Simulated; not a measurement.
Nudged elastic band run: C3H10Si

Input file:

```yaml
crystal:
  periodic: [false, false, false]
  atoms:
    - { symbol: Si, position_ang: [-0.060447, -0.490653, -0.033154] }
    - { symbol: H, position_ang: [-0.243068, -1.988114, -0.133482] }
    - { symbol: C, position_ang: [1.393768, 0.018357, -1.134603] }
    - { symbol: H, position_ang: [2.3305, -0.485696, -0.817857] }
    - { symbol: C, position_ang: [0.297976, -0.042507, 1.771508] }
    - { symbol: C, position_ang: [-1.651556, 0.355493, -0.615008] }
    - { symbol: H, position_ang: [1.206909, -0.249056, -2.195479] }
    - { symbol: H, position_ang: [1.563596, 1.114716, -1.084824] }
    - { symbol: H, position_ang: [-0.535765, -0.350482, 2.435353] }
    - { symbol: H, position_ang: [0.437241, 1.052634, 1.887225] }
    - { symbol: H, position_ang: [1.220391, -0.541557, 2.133211] }
    - { symbol: H, position_ang: [-2.517326, 0.058412, 0.011867] }
    - { symbol: H, position_ang: [-1.886917, 0.088275, -1.665695] }
    - { symbol: H, position_ang: [-1.555503, 1.459981, -0.559362] }
basis:
  gaussian: { orbitals: def2-SVP }
hamiltonian:
  xc: pbe
  dispersion: d4
neb:
  order_check: false
  images: 7
  f_tol: 0.05
  max_iterations: 60
  final_atoms:
    - { symbol: Si, position_ang: [0.14764979, 0.48566743, -0.13278436] }
    - { symbol: H, position_ang: [0.11724625, -3.03608797, -0.04703622] }
    - { symbol: C, position_ang: [1.44336083, 0.62060422, -1.25780588] }
    - { symbol: H, position_ang: [0.43174893, -2.41280116, -0.3770125] }
    - { symbol: C, position_ang: [0.42220177, 0.34709038, 1.72269142] }
    - { symbol: C, position_ang: [-1.65667131, 0.43210509, -0.66005335] }
    - { symbol: H, position_ang: [1.2721445, 0.70409605, -2.34251104] }
    - { symbol: H, position_ang: [2.49640837, 0.65528414, -0.93627922] }
    - { symbol: H, position_ang: [0.01926311, -0.61186817, 2.11123493] }
    - { symbol: H, position_ang: [-0.08883337, 1.16778773, 2.26797314] }
    - { symbol: H, position_ang: [1.50412869, 0.39136248, 1.95768332] }
    - { symbol: H, position_ang: [-2.12629372, -0.52967096, -0.36576347] }
    - { symbol: H, position_ang: [-1.74211074, 0.54048097, -1.75906584] }
    - { symbol: H, position_ang: [-2.24044411, 1.24575277, -0.18157094] }
  initial_path:
    images:
      - { positions_ang: [[-0.060447, -0.490653, -0.033154], [-0.243068, -1.988114, -0.133482], [1.393768, 0.018357, -1.134603], [2.3305, -0.485696, -0.817857], [0.297976, -0.042507, 1.771508], [-1.651556, 0.355493, -0.615008], [1.206909, -0.249056, -2.195479], [1.563596, 1.114716, -1.084824], [-0.535765, -0.350482, 2.435353], [0.437241, 1.052634, 1.887225], [1.220391, -0.541557, 2.133211], [-2.517326, 0.058412, 0.011867], [-1.886917, 0.088275, -1.665695], [-1.555503, 1.459981, -0.559362]] }
      - { positions_ang: [[-0.05579778, -0.41128219, -0.04739813], [0.00400924, -1.94671199, -0.2234966], [1.42290189, 0.02073804, -1.1419627], [2.1277466, -0.69912426, -0.83652985], [0.28077876, -0.00320236, 1.76910915], [-1.69336332, 0.3533328, -0.59472631], [1.22730223, -0.15028919, -2.20235607], [1.73358713, 1.03343617, -1.03842458], [-0.55975227, -0.30708482, 2.4154227], [0.43510998, 1.08080806, 1.9053352], [1.18653004, -0.51848429, 2.12874992], [-2.52680833, 0.0130865, 0.03729561], [-1.92878721, 0.08318193, -1.63855515], [-1.65365796, 1.45139858, -0.53276319]] }
      - { positions_ang: [[-0.05114855, -0.33191137, -0.06164225], [0.25108648, -1.90530998, -0.31351119], [1.45203578, 0.02311908, -1.1493224], [1.92499321, -0.91255252, -0.85520269], [0.26358151, 0.03610229, 1.7667103], [-1.73517063, 0.3511726, -0.57444462], [1.24769546, -0.05152237, -2.20923314], [1.90357826, 0.95215633, -0.99202516], [-0.58373954, -0.26368763, 2.39549239], [0.43297896, 1.10898212, 1.9234454], [1.15266908, -0.49541158, 2.12428884], [-2.53629067, -0.032239, 0.06272421], [-1.97065742, 0.07808887, -1.61141531], [-1.75181292, 1.44281616, -0.50616437]] }
      - { positions_ang: [[-0.04649933, -0.25254056, -0.07588638], [0.49816372, -1.86390797, -0.40352579], [1.48116967, 0.02550013, -1.15668211], [1.72223981, -1.12598078, -0.87387554], [0.24638427, 0.07540693, 1.76431146], [-1.77697795, 0.3490124, -0.55416293], [1.2680887, 0.04724444, -2.21611021], [2.07356939, 0.8708765, -0.94562573], [-0.60772682, -0.22029045, 2.37556209], [0.43084793, 1.13715619, 1.9415556], [1.11880812, -0.47233886, 2.11982775], [-2.545773, -0.0775645, 0.08815282], [-2.01252764, 0.0729958, -1.58427546], [-1.84996789, 1.43423374, -0.47956556]] }
      - { positions_ang: [[-0.04185011, -0.17316975, -0.09013051], [0.74524096, -1.82250596, -0.49354038], [1.51030357, 0.02788117, -1.16404181], [1.51948641, -1.33940904, -0.89254838], [0.22918703, 0.11471157, 1.76191261], [-1.81878526, 0.3468522, -0.53388124], [1.28848193, 0.14601126, -2.22298728], [2.24356051, 0.78959667, -0.89922631], [-0.63171409, -0.17689327, 2.35563178], [0.42871691, 1.16533025, 1.95966579], [1.08494717, -0.44926615, 2.11536667], [-2.55525534, -0.12289, 0.11358143], [-2.05439785, 0.06790273, -1.55713562], [-1.94812285, 1.42565132, -0.45296675]] }
      - { positions_ang: [[0.00552487, -0.00846045, -0.10079397], [0.58824228, -2.12590146, -0.38191434], [1.49356788, 0.17606193, -1.18748283], [1.24755204, -1.60775707, -0.76366441], [0.27744071, 0.17280628, 1.75210731], [-1.77825677, 0.36816543, -0.56542427], [1.28439757, 0.28553245, -2.25286822], [2.30677248, 0.75601854, -0.90848954], [-0.46896979, -0.28563699, 2.29453257], [0.29932934, 1.16594462, 2.03674263], [1.18974255, -0.23910899, 2.07594583], [-2.44801493, -0.22458524, -0.0062548], [-1.97632607, 0.18604729, -1.60761817], [-2.02120316, 1.38067668, -0.3851178]] }
      - { positions_ang: [[0.05289984, 0.15624884, -0.11145743], [0.43124361, -2.42929696, -0.2702883], [1.4768322, 0.32424269, -1.21092385], [0.97561767, -1.8761051, -0.63478044], [0.3256944, 0.23090098, 1.74230202], [-1.73772828, 0.38947865, -0.59696729], [1.28031322, 0.42505365, -2.28274916], [2.36998444, 0.72244041, -0.91775276], [-0.30622549, -0.39438072, 2.23343335], [0.16994177, 1.16655899, 2.11381947], [1.29453793, -0.02895183, 2.03652499], [-2.34077453, -0.32628048, -0.12609102], [-1.89825429, 0.30419185, -1.65810073], [-2.09428348, 1.33570204, -0.31726884]] }
      - { positions_ang: [[0.10027481, 0.32095814, -0.12212089], [0.27424493, -2.73269246, -0.15866226], [1.46009651, 0.47242346, -1.23436486], [0.7036833, -2.14445313, -0.50589647], [0.37394808, 0.28899568, 1.73249672], [-1.69719979, 0.41079187, -0.62851032], [1.27622886, 0.56457485, -2.3126301], [2.43319641, 0.68886228, -0.92701599], [-0.14348119, -0.50312444, 2.17233414], [0.0405542, 1.16717336, 2.1908963], [1.39933331, 0.18120532, 1.99710415], [-2.23353412, -0.42797572, -0.24592724], [-1.82018252, 0.42233641, -1.70858328], [-2.16736379, 1.29072741, -0.24941989]] }
      - { positions_ang: [[0.14764979, 0.48566743, -0.13278436], [0.11724625, -3.03608797, -0.04703622], [1.44336083, 0.62060422, -1.25780588], [0.43174893, -2.41280116, -0.3770125], [0.42220177, 0.34709038, 1.72269142], [-1.65667131, 0.43210509, -0.66005335], [1.2721445, 0.70409605, -2.34251104], [2.49640837, 0.65528414, -0.93627922], [0.01926311, -0.61186817, 2.11123493], [-0.08883337, 1.16778773, 2.26797314], [1.50412869, 0.39136248, 1.95768332], [-2.12629372, -0.52967096, -0.36576347], [-1.74211074, 0.54048097, -1.75906584], [-2.24044411, 1.24575277, -0.18157094]] }
```

Run as:

```bash
$ dft run input.yaml --threads 2 --pin off --max-ram 3072MiB --backend cpu --events-out ev --progress --plain --runs-dir out
```

Output, in part (warnings, iteration lines, the closing report on the highest movable image, with atoms numbered from 0):

```
NEB end point (image 0): max|allowed force component| = 1.961e-2 eV/Å (the criterion of neb.relax_end_points is 1.000e-2)
NEB end point (image 8): max|allowed force component| = 2.230e-2 eV/Å (the criterion of neb.relax_end_points is 1.000e-2)
NEB iter   1: max|band force component| = 4.884e0 eV/Å  barrier→ = 4.8525 eV  barrier← = 2.4118 eV  Δτ_max = 0.2000 Å  (266 SCF iters)
NEB iter   2: max|band force component| = 3.269e0 eV/Å  barrier→ = 3.7296 eV  barrier← = 1.2890 eV  Δτ_max = 0.2000 Å  (206 SCF iters)
NEB iter   3: max|band force component| = 1.461e0 eV/Å  barrier→ = 3.4532 eV  barrier← = 1.0125 eV  Δτ_max = 0.2000 Å  (203 SCF iters)
NEB iter   4: max|band force component| = 7.414e-1 eV/Å  barrier→ = 3.7727 eV  barrier← = 1.3321 eV  Δτ_max = 0.2000 Å  (197 SCF iters)
NEB iter   5: max|band force component| = 1.135e0 eV/Å  barrier→ = 3.7898 eV  barrier← = 1.3492 eV  Δτ_max = 0.1007 Å  (195 SCF iters)
NEB iter   6: max|band force component| = 4.721e-1 eV/Å  barrier→ = 3.6209 eV  barrier← = 1.1802 eV  CI = image 4  Δτ_max = 0.0924 Å  (198 SCF iters)
NEB iter   7: max|band force component| = 2.102e-1 eV/Å  barrier→ = 3.5983 eV  barrier← = 1.1577 eV  CI = image 4  Δτ_max = 0.0841 Å  (193 SCF iters)
NEB iter   8: max|band force component| = 1.506e-1 eV/Å  barrier→ = 3.5892 eV  barrier← = 1.1485 eV  CI = image 4  Δτ_max = 0.1308 Å  (196 SCF iters)
NEB iter   9: max|band force component| = 1.090e-1 eV/Å  barrier→ = 3.5854 eV  barrier← = 1.1447 eV  CI = image 4  Δτ_max = 0.1305 Å  (191 SCF iters)
NEB iter  10: max|band force component| = 1.152e-1 eV/Å  barrier→ = 3.5844 eV  barrier← = 1.1437 eV  CI = image 4  Δτ_max = 0.0655 Å  (191 SCF iters)
NEB iter  11: max|band force component| = 7.032e-2 eV/Å  barrier→ = 3.5796 eV  barrier← = 1.1390 eV  CI = image 4  Δτ_max = 0.0456 Å  (193 SCF iters)
NEB iter  12: max|band force component| = 5.164e-2 eV/Å  barrier→ = 3.5782 eV  barrier← = 1.1375 eV  CI = image 4  Δτ_max = 0.0654 Å  (197 SCF iters)
NEB iter  13: max|band force component| = 4.608e-2 eV/Å  barrier→ = 3.5775 eV  barrier← = 1.1369 eV  CI = image 4  Δτ_max = 0.0000 Å  (389 SCF iters)
Total energy: -11135.43112145 eV, -409.2195458469 hartree
Atom 0 at     0.095187     0.071653    -0.080519 Å, force     0.035174     0.017774    -0.026385 eV/Å
Atom 1 at     0.108433    -1.813921    -0.159349 Å, force    -0.014027     0.015836     0.011556 eV/Å
Atom 2 at     1.436400     0.293630    -1.200867 Å, force    -0.000876     0.024373    -0.000002 eV/Å
Atom 3 at     0.804436    -1.306836    -0.724991 Å, force    -0.001353     0.006462    -0.004223 eV/Å
Atom 4 at     0.362154     0.154810     1.770522 Å, force     0.012560    -0.000530     0.007114 eV/Å
Atom 5 at    -1.681285     0.245596    -0.645082 Å, force    -0.002764    -0.013689    -0.009099 eV/Å
Atom 6 at     1.266475     0.473380    -2.274721 Å, force    -0.000811    -0.013353     0.017620 eV/Å
Atom 7 at     2.470021     0.427371    -0.843087 Å, force    -0.016705    -0.012948    -0.002597 eV/Å
Atom 8 at    -0.368647    -0.468194     2.323949 Å, force     0.006000    -0.002128    -0.002245 eV/Å
Atom 9 at     0.253949     1.209282     2.104430 Å, force    -0.003526    -0.015117    -0.009193 eV/Å
Atom 10 at     1.388601    -0.176823     2.024034 Å, force    -0.010924     0.000759     0.011758 eV/Å
Atom 11 at    -2.360594    -0.415009    -0.069789 Å, force    -0.002770     0.002618    -0.003938 eV/Å
Atom 12 at    -1.769402     0.006354    -1.723353 Å, force    -0.008131     0.000913     0.008484 eV/Å
Atom 13 at    -2.005930     1.298511    -0.501478 Å, force     0.008153    -0.010972     0.001149 eV/Å
Dipole moment:    -0.303844     0.074847     0.258791 e Å
```

The forces met the threshold. Neighbouring images differ by up to 2.9 eV, so the band resolves the path poorly. A vibrational analysis at the climbing image gives one clearly imaginary mode, 1381i cm⁻¹: a first-order saddle point. The orbitals stay closed-shell, which can raise the energy where a bond breaks towards radicals; this wasn't checked here.

Final band (atoms are numbered from 1 in the order of the input):

```csv
image,path coordinate (Å),energy (kcal/mol),Si1–H2 (Å),C3–H4 (Å),H2–H4 (Å)
0,0.00,0.0,1.51,1.11,3.06
1,0.91,0.8,1.51,1.11,2.88
2,1.83,1.9,1.51,1.11,2.73
3,2.74,16.2,1.54,1.13,1.94
4,3.66,82.5,1.89,1.79,1.03
5,4.27,65.4,2.42,2.33,0.80
6,4.87,58.3,2.94,2.76,0.78
7,5.48,56.6,3.29,3.11,0.77
8,6.09,56.3,3.52,3.32,0.77
```

Time of the run: 2.1 min on 2 threads of Intel(R) Xeon(R) Platinum 8488C (Sapphire Rapids) (shared host), peak memory 0.16 GiB.
